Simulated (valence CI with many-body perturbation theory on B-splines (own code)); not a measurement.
## Md⁸⁸⁺: electric-dipole lines

Method: valence CI with perturbative core correlation (CI+MBPT): three valence electrons over a frozen Dirac-Fock core [Ne], a basis of 11 s, 11 p, 10 d, 8 f, 5 g, 2 h functions for each j, with the one-electron correlation potential Σ1, the two-electron term Σ2, the three-electron term Σ3, Breit, model QED; selected CI, second order for the rest, scaled by the run's own slope (own B-spline code, finite nucleus).

No measured spectrum was set against this ion. As an estimate, large intervals hold to a few tenths of a per cent, small ones and those within an open d or f shell to about a per cent.

Lines 51 to 100 of 578 in falling wavelength, among levels below 7656.6 eV, chosen from the strongest by gf and those to the six lowest levels. Wavelengths and rates use the calculated energies. Electric multipoles are in the length gauge, E1 and E2 with the static RPA response of the core. Weak lines are less certain than strong ones. Lines between different terms over intervals too small for the method are left out, as are lines whose strength nearly cancels. The highest levels of a list are the least certain.

Levels are named by their leading jj configuration (3d3/2^4 stands for four electrons in 3d with j = 3/2), which in mixed levels can hold well under half, so a name can repeat and another be missing. Letters in brackets count levels of one name in rising energy.

```tsv
λ vac (nm)	Upper	Lower	A (s⁻¹)	log gf	Branch %
1.961	(3p1/2 3d3/2 3d5/2) J=7/2 [b]	(3s 3d3/2^2) J=5/2	3.35e+11	-0.81	0.8
1.958	(3p1/2 3d5/2^2) J=9/2	(3s 3d3/2 3d5/2) J=7/2 [a]	5.11e+11	-0.53	20.3
1.957	(3s 3p1/2 3d5/2) J=5/2 [a]	(3s 3p1/2 3p3/2) J=3/2 [b]	3.69e+08	-3.90	0.0
1.951	(3s 3d5/2^2) J=7/2	(3s 3p3/2 3d5/2) J=5/2 [b]	1.86e+12	-0.07	43.6
1.941	(3d3/2 3d5/2^2) J=9/2	(3p3/2 3d3/2 3d5/2) J=7/2 [c]	1.62e+12	-0.04	4.9
1.939	(3d3/2 3d5/2^2) J=7/2 [b]	(3p3/2 3d3/2 3d5/2) J=5/2 [d]	8.14e+11	-0.44	2.5
1.929	(3p3/2 3d5/2^2) J=11/2	(3p3/2^2 3d5/2) J=9/2	8.14e+11	-0.26	2.1
1.926	(3d3/2 3d5/2^2) J=11/2	(3p3/2 3d3/2 3d5/2) J=9/2 [b]	2.00e+12	0.12	6.5
1.925	(3s 3d5/2^2) J=3/2	(3s 3p3/2 3d5/2) J=5/2 [b]	4.59e+11	-0.99	9.8
1.924	(3s 3d3/2 3d5/2) J=3/2 [b]	(3s 3p3/2 3d3/2) J=1/2 [b]	5.36e+11	-0.92	0.8
1.922	(3s 3d3/2 3d5/2) J=7/2 [b]	(3s 3p3/2 3d3/2) J=5/2 [c]	1.25e+12	-0.26	2.2
1.920	(3p1/2 3d3/2 3d5/2) J=5/2 [b]	(3p1/2 3p3/2 3d3/2) J=3/2 [b]	4.96e+11	-0.78	1.1
1.920	(3s 3d3/2 3d5/2) J=5/2 [b]	(3s 3p3/2 3d3/2) J=5/2 [c]	4.70e+11	-0.81	0.7
1.917	(3s 3d5/2^2) J=3/2	(3s 3p3/2 3d5/2) J=3/2 [b]	7.50e+11	-0.78	16.1
1.917	(3p1/2 3d3/2 3d5/2) J=7/2 [a]	(3p1/2 3p3/2 3d3/2) J=7/2	2.69e+11	-0.93	16.6
1.915	(3d3/2 3d5/2^2) J=5/2 [a]	(3p3/2 3d3/2 3d5/2) J=3/2 [b]	1.46e+12	-0.32	4.0
1.913	(3p1/2 3d5/2^2) J=7/2	(3p1/2 3p3/2 3d5/2) J=5/2 [b]	1.60e+12	-0.15	54.4
1.911	(3p3/2 3d5/2^2) J=7/2 [b]	(3p3/2^2 3d5/2) J=5/2 [b]	2.95e+12	0.11	6.5
1.906	(3d3/2 3d5/2^2) J=5/2 [b]	(3p3/2 3d3/2 3d5/2) J=3/2 [c]	8.32e+11	-0.57	2.5
1.906	(3p1/2 3d5/2^2) J=5/2	(3p1/2 3p3/2 3d5/2) J=3/2 [b]	4.68e+11	-0.82	15.7
1.903	(3p3/2 3d3/2 3d5/2) J=7/2 [b]	(3p3/2^2 3d3/2) J=7/2	7.69e+11	-0.48	1.1
1.898	(3s 3p1/2 3d5/2) J=3/2	(3s 3p1/2 3p3/2) J=1/2	1.11e+12	-0.62	37.4
1.898	(3d3/2^2 3d5/2) J=5/2 [a]	(3p3/2 3d3/2^2) J=5/2	4.82e+11	-0.81	0.7
1.896	(3d3/2 3d5/2^2) J=5/2 [a]	(3p3/2 3d3/2 3d5/2) J=5/2 [c]	3.89e+11	-0.90	1.1
1.895	(3p1/2 3d5/2^2) J=3/2	(3p1/2 3p3/2 3d5/2) J=1/2	4.81e+11	-0.99	14.8
1.893	(3s 3p1/2 3d5/2) J=5/2 [a]	(3s 3p1/2 3p3/2) J=5/2	4.36e+10	-1.85	2.9
1.890	(3p3/2 3d3/2 3d5/2) J=3/2 [a]	(3p3/2^2 3d3/2) J=3/2 [a]	5.18e+11	-0.95	0.7
1.889	(3p3/2 3d3/2 3d5/2) J=5/2 [b]	(3p3/2^2 3d3/2) J=3/2 [a]	6.21e+11	-0.70	0.8
1.887	(3p1/2 3p3/2 3d5/2) J=3/2 [a]	(3p1/2 3p3/2^2) J=3/2	6.40e+11	-0.86	2.5
1.887	(3s 3d3/2 3d5/2) J=1/2	(3s 3p3/2 3d3/2) J=1/2 [b]	1.28e+12	-0.87	1.7
1.886	(3d3/2 3d5/2^2) J=7/2 [a]	(3p3/2 3d3/2 3d5/2) J=5/2 [b]	2.94e+11	-0.90	0.8
1.882	(3d3/2 3d5/2^2) J=7/2 [a]	(3p3/2 3d3/2 3d5/2) J=5/2 [a]	3.66e+11	-0.81	1.1
1.881	(3p3/2 3d3/2 3d5/2) J=3/2 [c]	(3p3/2^2 3d3/2) J=3/2 [b]	1.05e+12	-0.65	1.4
1.880	(3p3/2 3d5/2^2) J=5/2 [b]	(3p3/2^2 3d5/2) J=3/2	9.32e+11	-0.53	2.0
1.874	(3d3/2^2 3d5/2) J=3/2	(3p3/2 3d3/2^2) J=1/2	4.88e+11	-0.99	0.7
1.874	(3s 3d5/2^2) J=9/2	(3s 3p3/2 3d5/2) J=7/2 [a]	1.64e+12	-0.06	50.6
1.874	(3s 3d3/2 3d5/2) J=5/2 [b]	(3s 3p3/2 3d3/2) J=3/2 [b]	7.80e+11	-0.61	1.1
1.873	(3d3/2 3d5/2^2) J=7/2 [b]	(3p3/2 3d3/2 3d5/2) J=9/2 [b]	3.44e+11	-0.84	1.0
1.873	(3p3/2 3d5/2^2) J=5/2 [a]	(3p3/2^2 3d5/2) J=7/2	6.11e+11	-0.72	1.4
1.868	(3d3/2^2 3d5/2) J=5/2 [a]	(3p3/2 3d3/2^2) J=3/2 [a]	8.33e+11	-0.58	1.3
1.867	(3p1/2 3d3/2 3d5/2) J=5/2 [a]	(3p1/2 3p3/2 3d3/2) J=3/2 [a]	7.41e+11	-0.63	24.0
1.867	(3d3/2^2 3d5/2) J=9/2	(3p3/2 3d3/2^2) J=7/2	1.44e+12	-0.12	2.3
1.867	(3p3/2 3d5/2^2) J=7/2 [a]	(3p3/2^2 3d5/2) J=9/2	3.56e+11	-0.83	0.9
1.867	(3s 3d5/2^2) J=3/2	(3s 3p3/2 3d5/2) J=1/2	7.65e+11	-0.80	16.4
1.865	(3p3/2 3d5/2^2) J=7/2 [a]	(3p3/2^2 3d5/2) J=7/2	4.41e+11	-0.73	1.1
1.865	(3p1/2 3p3/2 3d5/2) J=1/2	(3p1/2 3p3/2^2) J=1/2	1.18e+12	-0.91	13.7
1.864	(3s 3p3/2 3d5/2) J=1/2	(3s 3p3/2^2) J=1/2	1.63e+12	-0.77	48.2
1.862	(3s 3d5/2^2) J=7/2	(3s 3p3/2 3d5/2) J=7/2 [b]	7.92e+11	-0.48	18.6
1.861	(3p1/2 3d5/2^2) J=3/2	(3p1/2 3p3/2 3d5/2) J=5/2 [b]	4.67e+11	-1.01	14.4
1.861	(3p3/2 3d3/2 3d5/2) J=5/2 [d]	(3p3/2^2 3d3/2) J=3/2 [b]	1.53e+12	-0.32	2.0
```

Time and hardware: a run of the calculation behind this took 65 s of wall time on one thread of Arm Neoverse V1. The host was shared with other jobs.
